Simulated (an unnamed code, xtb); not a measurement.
## Isomers of C5H12Si in order of energy

9 gas-phase structures of C5H12Si, from a drawn sample of its isomers (lower ones may exist). Each was relaxed with GFN2-xTB; where two conformers were screened, the lower at r2SCAN-D4/def2-SVP is listed:

A. `C=CC[C@H](C)[SiH3]`, a singlet
B. `C[C@H]1C[C@@H]([SiH3])C1`, a singlet
C. `C=C(C)[C@H](C)[SiH3]`, a singlet
D. `C[C@H]1C[Si@@H](C)C1`, a singlet
E. `C[SiH]1CCCC1`, a singlet
F. `CCC/C=C\[SiH3]`, a singlet
G. `C=C(C)CC[SiH3]`, a singlet
H. `C=CCCC[SiH3]`, a singlet
I. `[SiH3]CC1CCC1`, a singlet

Q: Which do you expect lowest at r2SCAN-D4/def2-SVP, and how would the others follow?

A: Calculated order at r2SCAN-D4/def2-SVP: E (0.0), D (16.8), G (31.1), C (31.2), F (32.4), B (34.7), H (34.9), I (35.2), A (36.1) kcal/mol. Less than 1 kcal/mol parts G and C; B and H; H and I; I and A, so the order within those pairs means little.

Energies above the lowest of each column, in kcal/mol; the last columns are at PBE-D3(BJ)/def2-SVP geometries and were run for some of them only (a dash: not run or not comparable):

```csv
structure,GFN2-xTB,HF/STO-3G,r2SCAN-D4/def2-SVP,PBE-D3(BJ)/def2-SVP,CCSD(T)/def2-SVP + ΔMP2/def2-TZVPP
E,0.0,0.0,0.0,0.0,0.0
D,13.0,24.0,16.8,14.7,14.6
G,12.3,60.6,31.1,–,–
C,11.8,62.0,31.2,–,–
F,13.3,60.0,32.4,–,–
B,2.0,39.5,34.7,–,–
H,16.2,63.8,34.9,–,–
I,2.7,39.3,35.2,–,–
A,16.5,64.8,36.1,–,–
```

Every level run on E puts it lowest or level with the lowest. Some further structures that were screened fall inside this span and aren't listed. Flexible structures stand in one conformer each, not always the lowest. Frequencies (GFN2-xTB) were run for D, E alone. ΔMP2 is the change of the MP2 energy from the smaller to the larger basis.

Over these structures GFN2-xTB departs from r2SCAN-D4/def2-SVP by 7.3 kcal/mol on average once a common shift is removed. The r2SCAN-D4/def2-SVP energy: about 2.1 s on a shared host (unnamed code).

Hardware for the timed runs behind this: 4 threads of Arm Neoverse V1. The machines were shared with other jobs. The unnamed code was a development build.
